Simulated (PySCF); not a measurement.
These 2 structures share the formula C2H6O2Si. Theory: PySCF 2.14.0, PBE0-D3(BJ)/def2-SVP geometry optimisation, gas phase. One conformer each; no zero-point energy, no entropy. No frequencies were run at this level. Point groups hold within 0.08 Å.

Question: Order them by energy at this level, lowest first, and give relative energies in kJ/mol.
A. `[CH2:1]1[CH2:2][O:3][SiH2:4][O:5]1` with O5–C1–C2–O3 -35°, C1–C2–O3–Si4 26°, C2–O3–Si4–O5 -10°, O3–Si4–O5–C1 -11°
B. `[CH2:1]=[CH:2][O:3][SiH2:4][OH:5]` with C1–C2–O3–Si4 27°, C2–O3–Si4–O5 -68°, O3–Si4–O5–H 179°

Answer: A (0.0), B (25.3).

As drawn, the higher has an O–H bond and a C=C bond outside aromatic rings, which the lower lacks.

| SMILES | E (Eh) | E rel (kJ/mol) | dipole (D) | point group | A, B, C (MHz) |
| --- | --- | --- | --- | --- | --- |
| C1CO[SiH2]O1 | -519.17756 | 0.0 | 1.08 | C2 | 6659, 4906, 3090 |
| C=CO[SiH2]O | -519.16794 | 25.3 | 1.92 | C1 | 7406, 2888, 2274 |

How do the relative energies change in single points at PBE0/pcSseg-1 (no added dispersion term) on the same geometries?

| SMILES | PBE0-D3(BJ)/def2-SVP (kJ/mol) | PBE0/pcSseg-1 (kJ/mol) | shift |
| --- | --- | --- | --- |
| C1CO[SiH2]O1 | 0.0 | 0.0 | 0.0 |
| C=CO[SiH2]O | 25.3 | 20.8 | -4.5 |

Each column counts from its own lowest isomer. The order is unchanged; the largest shift is 4.5 kJ/mol.

As an exercise, what shares would exp(−E/RT) give at 2000 K from these electronic energies alone (no entropy, no degeneracies)?

RT = 16.629 kJ/mol: C1CO[SiH2]O1 82.0 %, C=CO[SiH2]O 18.0 %.

Wall-clock times with 11 atoms in the input: PBE0/pcSseg-1 NMR shielding (2 runs), 7.4 to 8.7 s each; PBE0-D3(BJ)/def2-SVP geometry optimisation (2 runs), 26 to 30 s each. They ran on one thread (processor not recorded). The times give a sense of scale, and aren't a controlled comparison.
